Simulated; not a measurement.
The rutherfordium ion Rf3+, 101 electrons, occupied as [Rn] 5f14 7s1.

All-electron calculation, Dirac Kohn-Sham, Slater X-alpha with alpha = 0.641, spin-unpolarised, spherical densities, point nucleus. Program: a radial shooting solver on a logarithmic mesh with Libxc functionals.

Energy parts (eV):
| part | energy |
|---|---|
| total | -1053762.72 |
| kinetic | 1413812.63 |
| electron-nucleus | -2834355.69 |
| Hartree | 381833.29 |
| exchange | -15052.95 |

Orbitals (lengths in bohr, moments of r in powers of bohr; r(max) is where P^2 peaks):
orbital  occ.  eigenvalue (eV)   <1/r>    r(max)  small-component weight
1s1/2       2        -157643.4   158.1  0.006314                1.72e-01
2s1/2       2        -30940.97   41.19   0.03966                4.16e-02
2p1/2       2        -29924.88   40.94   0.02711                4.17e-02
2p3/2       4        -22727.76   26.30   0.03779                3.31e-02
3s1/2       2        -8118.268   14.65    0.1131                1.45e-02
3p1/2       2        -7661.933   14.50    0.1039                1.44e-02
3p3/2       4        -5951.317   10.60    0.1248                1.19e-02
3d3/2       4        -5274.975   10.51   0.09490                1.18e-02
3d5/2       6        -4958.099   9.842    0.1002                1.12e-02
4s1/2       2        -2228.761   6.262    0.2507                5.51e-03
4p1/2       2        -2017.382   6.132    0.2458                5.40e-03
4p3/2       4        -1544.832   4.795    0.2849                4.41e-03
4d3/2       4        -1224.091   4.627    0.2711                4.19e-03
4d5/2       6        -1142.640   4.391    0.2816                3.97e-03
4f5/2       6        -719.7391   4.163    0.2329                3.63e-03
4f7/2       8        -696.6074   4.075    0.2374                3.54e-03
5s1/2       2        -548.1615   2.864    0.5055                1.98e-03
5p1/2       2        -459.1775   2.743    0.5143                1.87e-03
5p3/2       4        -331.7608   2.223    0.5909                1.48e-03
5d3/2       4        -205.0035   2.006    0.6201                1.24e-03
5d5/2       6        -186.4947   1.908    0.6435                1.16e-03
6s1/2       2        -103.3901   1.197     1.047                4.95e-04
6p1/2       2         -75.8101   1.072     1.125                4.06e-04
6p3/2       4         -54.9141  0.8536     1.341                2.76e-04
5f5/2       6         -44.7306   1.426    0.7372                6.91e-04
5f7/2       8         -41.7481   1.383    0.7532                6.56e-04
7s1/2       1         -27.0238  0.4674     2.482                8.95e-05

The highest occupied level is 7s1/2 at -27.024 eV. For comparison, the ionisation energy in NIST's Atomic Spectra Database is 31.87 eV (theoretical). In exact Kohn-Sham theory the highest level is minus the ionisation energy, but local and semilocal functionals leave it too shallow, through self-interaction and a potential that decays too fast; potentials with the right tail come closer. Summed over all electrons, <r^2> = 51.79 bohr^2, which gives a Langevin (diamagnetic) susceptibility term of -41 x 10^-6 cm^3/mol.

Beside tabulated values, note that spin-unpolarised runs miss the spin-polarisation part of the exchange energy of open shells.

Run time: the run behind this took 0.17 s on one thread (processor not recorded).
